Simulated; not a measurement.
Calculated with an electronic-structure code (gas phase, PBE0-D4/def2-TZVP geometries, no zero-point term in ΔE). CCSD(T)/CBS adds triple-zeta CCSD(T) − MP2 to the extrapolated MP2 energy (def2 sets, frozen cores). Functionals use def2-TZVPP. B3LYP here is the variant with VWN-RPA as its local correlation; programs differ in this. Scalar relativity is left out up to krypton. One conformer a species, not always the lowest.

Consider the redistribution: `[F][Zn][CH2]BCl` + `O=C=N[SiH3]` → `O=C=NBCl` + `[F][Zn][CH2][SiH3]`.

`[F][Zn][CH2]BCl`:

Cartesian coordinates in Å:
```
F 3.096 -1.038 0.183
Zn 1.426 -0.551 0.373
C -0.422 -0.033 0.655
B -0.778 0.586 -0.685
Cl -1.427 -0.399 -1.996
H -0.929 -0.964 0.918
H -0.381 0.663 1.495
H -0.586 1.736 -0.944
```

`O=C=N[SiH3]`:

Cartesian coordinates in Å:
```
O 2.220 -1.678 1.196
C 1.366 -1.032 0.736
N 0.494 -0.372 0.266
Si -0.756 0.572 -0.407
H -1.710 0.941 0.665
H -1.448 -0.222 -1.450
H -0.167 1.792 -1.006
```

`O=C=NBCl`:

```xyz
6

O    -0.434    2.208    1.358
C    -0.111    1.205    0.879
N     0.289    0.157    0.448
B     0.229   -0.890   -0.487
Cl   -0.953   -0.872   -1.778
H     0.979   -1.808   -0.420
```

`[F][Zn][CH2][SiH3]`:

```xyz
9

F    -0.935    3.485    0.144
Zn   -0.845    1.746   -0.048
C    -0.754   -0.155   -0.261
Si    0.909   -0.876    0.180
H    -1.533   -0.600    0.366
H    -0.998   -0.387   -1.303
H     1.974   -0.281   -0.674
H     0.942   -2.354   -0.004
H     1.241   -0.579    1.600
```

CCSD(T)/CBS gives +14.0 kJ/mol.

Another level gave +15.2 kJ/mol. Which?
A. HF/def2-TZVPP
B. B3LYP-D4/def2-TZVPP
C. PBE/def2-TZVPP
D. MP2/def2-TZVPP

D. MP2/def2-TZVPP 15.2, B3LYP-D4 10.3, PBE 3.0, HF/def2-TZVPP 24.4 kJ/mol.

Largest T1 diagnostic among the species: 0.016.

In def2-TZVPP, CCSD(T) changes the Hartree–Fock value by −10.9 kJ/mol (the triples alone add −2.4 kJ/mol) and MP2 by −9.2 kJ/mol. From PBE to PBE0 (25 % exact exchange), in def2-TZVPP and without D4, ΔE moves by +6.1 kJ/mol.

Wall-clock times of runs on species here (6 to 9 atoms): PBE0-D4/def2-TZVPP single point (4 runs), 1.3 to 4 s each on 2 to 4 threads; B3LYP-D4/def2-TZVPP single point (4 runs), 1.9 to 6.5 s each on 2 to 4 threads; CCSD(T)/def2-TZVPP single point (2 runs), 18 to 21 s each on 2 threads; PBE0-D4/def2-TZVP relaxation (4 runs), 12 to 38 s each on 2 to 4 threads; PBE0-D4/def2-TZVP vibrational analysis (2 runs), 47 to 55 s each on 2 threads. They ran on Arm Neoverse V1 or Arm Neoverse V2 (where recorded). Some hosts were shared with other jobs. The program was a development build.
